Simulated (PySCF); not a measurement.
A species of formula C4H7BO has this rotational fingerprint, computed with PySCF, PBE0-D3(BJ)/def2-SVP geometry optimisation, gas phase:

| Quantity | Value |
| --- | --- |
| Rotational constants | A = 20843, B = 1303, C = 1246 MHz |
| Dipole components | \|μa\| = 0.39 D, \|μb\| = 1.88 D, \|μc\| = 0.04 D |
| Inertial defect | -6.35 u·Å² |
| κ | -0.99 |

Question: Which candidate fits, each taken in the one conformer that was computed?
A. `[CH:1]#[C:2][B:3]([CH3:4])[O:5][CH3:6]` with C2–B3–O5–C6 0°
B. `[CH:1]#[C:2][BH:3][CH2:4][O:5][CH3:6]` with C2–B3–C4–O5 178°, B3–C4–O5–C6 179°
C. `[BH2:1][C:2](=[CH2:3])[O:4][CH:5]=[CH2:6]` with B1–C2–O4–C5 26°, C2–O4–C5–C6 -171°

Answer: B. It is C#CBCOC, a near-prolate asymmetric top. The candidates at the same level (rigid rotor, commonest isotopes):

```csv
SMILES,A (MHz),B (MHz),C (MHz),μa (D),μb (D),μc (D),Δ (u·Å²),point group,rotor
BC(=C)OC=C,8821,2243,1811,0.63,0.01,0.36,-3.61,C1,asymmetric top
C#CB(C)OC,3960,3215,1815,0.30,1.37,0.02,-6.33,–,asymmetric top
C#CBCOC,20843,1303,1246,0.39,1.88,0.04,-6.35,near Cs,near-prolate asymmetric top
```

`C#CB(C)OC` has B 147 % too high; `BC(=C)OC=C` has B 72 % too high. No structure here is proved a minimum.

Run times: 3 timed runs behind this (PBE0-D3(BJ)/def2-SVP geometry optimisation; inputs of 13 atoms) took 25 to 39 s of wall time each, on one thread of Arm Neoverse V1 or Arm Neoverse V2. The hosts were shared with other jobs.
